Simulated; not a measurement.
Charge is removed step by step from the 6p3/2 level of neutral roentgenium, starting from [Hg] 5f14 6p(1/2: 2, 3/2: 4) 6d10 7s1. Calculated with a radial shooting solver on a logarithmic mesh with Libxc functionals: Dirac Kohn-Sham, PBEsol, spin-unpolarised, spherical densities, point nucleus.

removed (e) = 0: E - E(0) (eV) 0.000; eigenvalue (eV) -48.124; E minus straight line (eV) 0.000
removed (e) = 0.125: E - E(0) (eV) 6.101; eigenvalue (eV) -49.493; E minus straight line (eV) -0.633
removed (e) = 0.25: E - E(0) (eV) 12.375; eigenvalue (eV) -50.897; E minus straight line (eV) -1.093
removed (e) = 0.375: E - E(0) (eV) 18.826; eigenvalue (eV) -52.332; E minus straight line (eV) -1.376
removed (e) = 0.5: E - E(0) (eV) 25.459; eigenvalue (eV) -53.797; E minus straight line (eV) -1.477
removed (e) = 0.625: E - E(0) (eV) 32.277; eigenvalue (eV) -55.290; E minus straight line (eV) -1.393
removed (e) = 0.75: E - E(0) (eV) 39.283; eigenvalue (eV) -56.809; E minus straight line (eV) -1.121
removed (e) = 0.875: E - E(0) (eV) 46.480; eigenvalue (eV) -58.353; E minus straight line (eV) -0.658
removed (e) = 1: E - E(0) (eV) 53.872; eigenvalue (eV) -59.921; E minus straight line (eV) 0.000

Removing the whole electron costs 53.872 eV by Delta-SCF, against 48.124 eV from minus the eigenvalue at the starting occupation. Slater's transition state (half an electron removed) gives 53.797 eV. Integrating minus the eigenvalue over the occupation (Janak's theorem) gives 53.872 eV. The mean slope of the eigenvalue, de/dn, is 11.8 eV per electron.

Timing: 9 timed runs behind this needed 0.17 to 0.19 s of wall time each (median 0.18 s), on one thread (processor not recorded).
